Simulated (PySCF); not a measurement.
Wall times of GIAO shielding runs at PBE0/pcSseg-1 with PySCF 2.14.0 with density-fitted response routines (density fitting, gas phase, population analyses included), each on 1 thread of an Arm Neoverse V1, shared host:

| SMILES | atoms | basis functions | SCF cycles | wall time (s) |
| --- | --- | --- | --- | --- |
| N[SiH](N)F | 9 | 100 | 12 | 5.1 |
| O=Cc1ccc(F)o1 | 11 | 151 | 15 | 15 |
| C1CCCCC1 | 18 | 162 | 10 | 17 |
| C=C(C)CCC | 18 | 162 | 14 | 20 |
| C=CCOC(=S)CF | 15 | 178 | 14 | 30 |
| FC[C@@H]1C[C@H](F)CN1 | 17 | 181 | 12 | 31 |
| C=Cc1n[nH]nc1C(C)=O | 17 | 205 | 15 | 32 |

**Question.** How does the time grow with the number of basis functions N?

**Answer.** A log–log fit gives t ∝ N^2.8 over this range; fixed costs weigh on the small cases, and a shared host adds scatter.

**Question.** Estimate size and time for `CC(C)S[C@H](C)C(C)C`, `CCc1cc(C=O)nnn1`, `C#CC1=C[C@@H](C(C)C)NC1`, `[SiH2-]Br`.

**Answer.** CC(C)S[C@H](C)C(C)C: 250 functions, 61 s measured (the fit gives 65 s); CCc1cc(C=O)nnn1: 205 functions, 45 s measured (the fit gives 37 s); C#CC1=C[C@@H](C(C)C)NC1: 235 functions, 54 s measured (the fit gives 55 s); [SiH2-]Br: 75 functions, 3 s measured (the fit gives 2.3 s).
